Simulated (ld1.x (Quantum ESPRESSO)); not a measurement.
Pseudopotential generation for Os (Z = 76): PAW, PBEsol, fully relativistic.

| Quantity | Value |
| --- | --- |
| Element | Os (Z = 76) |
| Generator | ld1.x (Quantum ESPRESSO) 7.5 |
| Type | PAW |
| Functional | PBEsol |
| Relativity | fully relativistic |
| Frozen core | [Xe] |
| Valence charge | 22 |
| Reference configuration | 4f14 5d6 6s0 6p0 (charge +2) |
| Partial waves | 6s (bound, empty): rcut 1.95, rcutus 2.30 bohr; 6s channel at 1.3 Ry: rcut 1.95, rcutus 2.30 bohr; 6p (bound, empty): rcut 2.45, rcutus 3.25 bohr; 6p channel at 4.4 Ry: rcut 2.45, rcutus 3.25 bohr; 5d (bound): rcut 1.70, rcutus 2.00 bohr; 5d channel at -1.35 Ry: rcut 1.70, rcutus 2.00 bohr; 4f (bound): rcut 0.65, rcutus 0.70 bohr; 4f channel at -4.7 Ry: rcut 0.65, rcutus 0.70 bohr |
| Local potential | all-electron potential smoothed inside 1.20 bohr (lloc = -1) |
| Core correction | a·sin(br)/r model core, default radius (ld1.x builds one for every PAW set, though the input has nlcc=.false.) |
| Augmentation charge | GAUSS, radius 0.70 bohr |

Open shells are filled in proportion to 2j + 1 (rel_dist='average').

All-electron outer shells of the reference configuration (PBEsol, scalar-relativistic, ld1.x):

| shell | level (eV) | outermost node (bohr) | outermost maximum (bohr) |
| --- | --- | --- | --- |
| 5s | -108.76 | 0.51 | 0.91 |
| 4f | -69.17 | – | 0.40 |
| 5p | -68.06 | 0.55 | 1.03 |
| 5d | -22.96 | 0.60 | 1.34 |
| 6s | -20.78 | 1.20 | 2.33 |
| 6p | -13.63 | 1.41 | 2.91 |

Question: Is a potential produced?

Answer: No. ld1.x (Quantum ESPRESSO) 7.5 stopped with "compute_chi: chi too large beyond r_c": the function χ = (ε − T − V_loc)φ does not vanish beyond the cutoff radius.

Run time: the calculation behind this lasted 0.19 s of wall time on one thread (processor not recorded).
